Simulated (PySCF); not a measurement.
B3LYP has the VWN-RPA correlation part, as in Gaussian. Excitations are Tamm–Dancoff values on a coarser integration grid. The basis has no diffuse functions, so Rydberg states are missing or too high.

Cartesian coordinates (Å):
```xyz
7

N     -1.1050    -0.1175    -0.0639
C      0.0549    -0.7042    -0.3546
N      1.1129     0.0167     0.0131
H     -1.9688    -0.5826    -0.3021
H     -1.2022     0.7950     0.3958
H      1.0674     0.9325     0.4743
H      2.0407    -0.3399    -0.1627
```
Charge 0, spin multiplicity 1.

Question: What HOMO–LUMO gap, brightest of the four lowest singlets (TDA), T1 excitation (TDA), total energy and S1–T1 gap (TDA) does B3LYP-D3(BJ)/def2-TZVP // PBE0-D4/def2-SVP run with PySCF give?

Answer: 
| Item | Value |
|---|---|
| HOMO–LUMO gap | 6.21 eV |
| brightest of the four lowest singlets (TDA) | 5.48 eV |
| T1 excitation (TDA) | 3.79 eV |
| total energy | -4082.85 eV |
| S1–T1 gap (TDA) | 1.69 eV |
